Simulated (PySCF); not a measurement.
C₂H₂Cl₂, SMILES Cl/C=C/Cl (connectivity only; charge and spin as stated), charge +1, multiplicity 2.

Geometry: PBE0-D3(BJ)/def2-SVP. The spin state was assumed, not searched.

Level of theory: TDA-ωB97X/def2-SVPD run with PySCF 2.14.0.

Vertical excitations. 

Computed UV-visible absorptions:
```tsv
state	energy (eV)	λ (nm)	f	main pairs
root 1	2.54	489	0.000	β HOMO→LUMO 96 %
root 2	2.88	430	0.000	β HOMO−1→LUMO 95 %
root 3	3.92	316	0.122	α HOMO→LUMO 8 %, β HOMO−2→LUMO 87 %
root 4	5.02	247	0.355	α HOMO→LUMO 85 %, β HOMO−2→LUMO 5 %
root 5	5.05	246	0.000	α HOMO−3→LUMO 6 %, β HOMO−3→LUMO 86 %
root 6	5.33	233	0.000	β HOMO−4→LUMO 96 %
root 7	6.17	201	0.000	α HOMO−1→LUMO 97 %
root 8	6.62	187	0.000	α HOMO−2→LUMO 95 %
root 9	6.91	179	0.002	β HOMO−5→LUMO 87 %
root 10	7.28	170	0.000	α HOMO→LUMO+1 18 %, β HOMO−6→LUMO 62 %
```
Unrestricted roots are not spin-pure.
